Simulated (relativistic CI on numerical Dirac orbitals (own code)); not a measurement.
Method of calculation: Dirac-Coulomb-Breit CI, KLI orbitals optimised for each configuration, model QED (radiative potential, 1s self-energy scaled to tabulated hydrogen-like ionisation energies), unscaled Slater integrals (own radial code, finite nucleus).

CI space (outside the closed core [Kr] 4d10): 4f¹⁴5s²5p⁶5d⁷, 4f¹⁴5s²5p⁶5d⁶5f, 4f¹⁴5s²5p⁵5d⁸, 4f¹⁴5s²5p⁶5d⁶6s, 4f¹⁴5s²5p⁶5d⁶5g, 4f¹⁴5s²5p⁵5d⁷5f, 4f¹⁴5s5p⁶5d⁸, 4f¹⁴5s²5p⁶5d⁶6p, 4f¹⁴5s²5p⁶5d⁵5f6s, 4f¹⁴5s²5p⁵5d⁷5g, 4f¹⁴5s5p⁶5d⁷5f, 4f¹⁴5s²5p⁶5d⁵6s6p, 4f¹⁴5s²5p⁶5d⁶6d, 4f¹⁴5s²5p⁵5d⁷6s, 4f¹⁴5s²5p⁶5d⁶7s, 4f¹³5s²5p⁶5d⁸, 4f¹⁴5s²5p⁶5d⁵6s², 4f¹⁴5s²5p⁶5d⁴5f6s², 4f¹⁴5s²5p⁶5d⁴5g6s², 4f¹⁴5s²5p⁵5d⁵5f6s², 4f¹⁴5p⁶5d⁹, 4f¹⁴5p⁵5d¹⁰, 4f¹⁴5p⁵5d⁹5f, 4f¹⁴5p⁶5d⁸6s, 4f¹⁴5p⁵5d⁹6s, 4f¹⁴5p⁵5d⁸5f6s. Double excitations out of closed p, d and f shells are left out; levels of such configurations are missing from the list, as are those of other unlisted configurations, and high levels can miss mixing partners. These lack a partner that the ground configuration has and come out too high: 4f¹⁴5s²5p⁵5d⁷5g, 4f¹³5s²5p⁶5d⁸.

At this charge energies of transitions that change n are usually good to better than 1 %, and those within a shell (Δn = 0) to a few per cent. Terms inside the open d or f shell come out 10 to 20 % too wide with unscaled integrals.

Outline of the computed level scheme of Lr XXIX. Lowest level of each configuration: 4f¹⁴5s²5p⁶5d⁷ ⁴F9/2 at 0.000 eV; 4f¹⁴5s²5p⁵5d⁸ ⁴G°11/2 at 157.570 eV; 4f¹⁴5s²5p⁶5d⁶5f ⁴G°9/2 at 164.095 eV.

Some strong electric-dipole decays among the lowest 45 levels: 4f¹⁴5s²5p⁶5d⁶5f ⁴F°7/2 → 4f¹⁴5s²5p⁶5d⁷ ⁴F9/2 (8.2e+10 s⁻¹); 4f¹⁴5s²5p⁶5d⁶5f ²G°7/2 → 4f¹⁴5s²5p⁶5d⁷ ⁴F9/2 (3.8e+10 s⁻¹); 4f¹⁴5s²5p⁵5d⁸ ²D°5/2 → 4f¹⁴5s²5p⁶5d⁷ ²D5/2 (3.2e+10 s⁻¹); 4f¹⁴5s²5p⁵5d⁸ ²P°3/2 → 4f¹⁴5s²5p⁶5d⁷ ²P3/2 (2.8e+10 s⁻¹); 4f¹⁴5s²5p⁵5d⁸ ²P°1/2 → 4f¹⁴5s²5p⁶5d⁷ ²P3/2 (2.4e+10 s⁻¹); 4f¹⁴5s²5p⁶5d⁶5f ²F°5/2 → 4f¹⁴5s²5p⁶5d⁷ ²P3/2 (2.1e+10 s⁻¹); 4f¹⁴5s²5p⁵5d⁸ ⁴F°9/2 → 4f¹⁴5s²5p⁶5d⁷ ⁴F9/2 (1.9e+10 s⁻¹); 4f¹⁴5s²5p⁵5d⁸ ⁴D°7/2 → 4f¹⁴5s²5p⁶5d⁷ ⁴F9/2 (1.9e+10 s⁻¹).

LS names give the leading component of a level, which can be under half, so a name can repeat, a term be missing and a line seem to break the LS rules.

The calculation behind this took 14 s on one thread of Arm Neoverse V2. The host was shared with other jobs, which can slow a run.
